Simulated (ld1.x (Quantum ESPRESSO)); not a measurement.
What the settings do to the TM potential of Cm (Z = 96)

Base potential:

* Element: Cm (Z = 96)
* Generator: ld1.x (Quantum ESPRESSO) 7.5
* Type: norm-conserving Troullier–Martins (Kleinman–Bylander form)
* Functional: LDA (PZ)
* Relativity: scalar-relativistic
* Frozen core: [Xe] 4f14 5d10 6s2
* Valence charge: 16
* Reference configuration: 5f7 6p6 6d1 7s2 7p0
* Partial waves: 7s (bound): rc 3.15 bohr; 6p (bound): rc 2.95 bohr; 6d (bound): rc 3.20 bohr; 5f (bound): rc 1.20 bohr
* Local potential: all-electron potential smoothed inside 2.35 bohr (lloc = -1)
* Core correction: Bessel-smoothed model core inside 0.90 bohr

Cutoffs, loose and tight: the cutoffs (Ry, on a coarse ladder) from which the occupation-weighted sum of valence levels, in a spherical-Bessel basis at the reference potential, stays within 10 and 1 mRy of its value at 400 Ry. They do not see the model core or the augmentation charge, which bear on the density cutoff. Test errors are all-electron minus pseudo excitation energies from the reference, over the configurations 5f7 6p6 6d1 7s1 7p0; 5f7 6p6 6d1 7s0 7p0; 5f7 6p6 6d0 7s0 7p0; 5f6 6p6 6d0 7s0 7p0; 5f7 6p6 6d0 7s2 7p0; 5f7 6p6 6d1 7s1.5 7p0; 5f7 6p5 6d1 7s2 7p0 (two spin-polarised tests are not counted in the largest error). A dash means not determined; rows that change the core or the reference have their own tests. The largest error is taken over the tests solved by every variant that gives reliable tests at all: 5f6 6p6 6d0 7s0 7p0; 5f7 6p6 6d0 7s0 7p0; 5f7 6p6 6d1 7s0 7p0; 5f7 6p6 6d1 7s1.5 7p0.

A true bound ghost makes a file unfit for plane-wave use even where its test errors are small: the radial tests pick states by their node count and pass the ghost by. Where a test does run into it, the solver fails or the error is huge.

```csv
change,outcome,"cutoff, loose","cutoff, tight",bound ghosts,largest test error (meV)
base,generated,160 Ry,180 Ry,s,+206
"all radii but the core radius scaled by about 0.80 (s 2.50, p 2.36, d 2.54, f 0.96 bohr); local potential all-electron potential smoothed inside 1.88 bohr (lloc = -1)",generated,200 Ry,230 Ry,s,+102
"all radii but the core radius scaled by about 0.90 (s 2.82, p 2.64, d 2.86, f 1.08 bohr); local potential all-electron potential smoothed inside 2.10 bohr (lloc = -1)",generated,180 Ry,200 Ry,s,+211
"all radii but the core radius scaled by about 1.04 (s 3.28, p 3.06, d 3.32, f 1.24 bohr); local potential all-electron potential smoothed inside 2.44 bohr (lloc = -1)",generated,160 Ry,180 Ry,s,+178
"all radii but the core radius scaled by about 1.33 (s 4.18, p 3.92, d 4.26, f 1.60 bohr); local potential all-electron potential smoothed inside 3.12 bohr (lloc = -1)",generated,120 Ry,140 Ry,s,-104
```

(1) What comes out with this change to the base: all radii but the core radius scaled by about 1.12 (s 3.54, p 3.32, d 3.60, f 1.34 bohr); local potential all-electron potential smoothed inside 2.64 bohr (lloc = -1)?

(2) What comes out with this change to the base: all radii but the core radius scaled by about 1.25 (s 3.94, p 3.68, d 4.00, f 1.50 bohr); local potential all-electron potential smoothed inside 2.94 bohr (lloc = -1)?

Answers

(1) outcome: generated; cutoff, loose: 140 Ry; cutoff, tight: 160 Ry; bound ghosts: s; largest test error (meV): +375.

(2) outcome: generated; cutoff, loose: 120 Ry; cutoff, tight: 140 Ry; bound ghosts: s; largest test error (meV): +72.

Reading the sweep of the scale of all radii but the core radius (base = 1) (base included, trends over the rows without a ghost): Bound ghosts are found at 0.8, 0.9, 1, 1.04, 1.12, 1.25, 1.33. Every judged row has one, so this setting neither creates nor removes them.

Time and hardware: 7 timed runs behind this took 2.7 to 4.3 s of wall time each (median 2.7 s), on one thread (processor not recorded).
